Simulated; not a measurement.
Reactions of C2H5FZn, SMILES `[CH3][Zn][CH2]F`.

Computed with an electronic-structure code on PBE0-D4/def2-TZVP structures; ΔE is electronic, products minus reactants. CCSD(T)/CBS adds triple-zeta CCSD(T) − MP2 to the extrapolated MP2 energy (def2 sets, frozen cores). This one scheme is used for every species. Functionals use def2-TZVPP. B3LYP here is the variant with VWN-RPA as its local correlation; programs differ in this. Elements past krypton have def2 core potentials. For In, Nb outer-core shells are correlated without core-valence functions, which leaves a few kJ/mol of doubt a bond. Scalar relativity is left out up to krypton. Each species was taken in one conformer, which may not be the lowest.

| reaction | PBE0-D4 (kJ/mol) | B3LYP-D4 (kJ/mol) |
| --- | --- | --- |
| `[CH3][Zn][CH2]F` + CH₄ → `C[CH2][Zn][CH3]` + H–F | -45 | -34 |
| `[CH3][Zn][CH2]F` + `N=CO` → `[CH3][Zn][O]C=N` + `CF` | -79 | -85 |
| `[CH3][Zn][CH2]F` + `[AlH2][CH2][InH2]` → `[CH3][Zn][CH2][AlH2]` + `F[CH2][InH2]` | -5 | -4 |
| `[CH3][Zn][CH2]F` + `CON` → `C[O][Zn][CH3]` + `NCF` | -258 | -258 |
| `[CH3][Zn][CH2]F` + PH₃ → `[CH3][Zn][PH2]` + `CF` | -94 | -87 |
| `[CH3][Zn][CH2]F` + `[NH2][Nb](=[O])([OH])[F]` → `[NH2][Zn][CH2]F` + `[CH3][Nb](=[O])([OH])[F]` | 68 | 69 |
| `[CH3][Zn][CH2]F` + `FC(F)=C(F)C(F)(F)F` → `F[CH2][Zn][F]` + `C/C(F)=C(\F)C(F)(F)F` | -151 | -159 |

Q: Give the CCSD(T)/CBS values in the same order. (Estimate.)

A: Computed: -53, -88, -1, -268, -92, 64, -169 kJ/mol.

Largest T1 diagnostic: 0.022, for `[NH2][Nb](=[O])([OH])[F]`.

Wall times of runs on species here (2 to 12 atoms): PBE0-D4/def2-TZVPP single point (21 runs), 0.15 to 11 s each on 2 to 4 threads, plus one NVIDIA H100 GPU for 2 of the runs; PBE0-D4/def2-TZVP vibrational analysis (20 runs), 1.2 s to 2.9 min each on 2 to 4 threads, plus one NVIDIA H100 GPU for 5 of the runs. They ran on various AMD EPYC, Arm Neoverse and Intel Xeon processors (where recorded). Some hosts and some GPUs were shared, and the program was a development build.
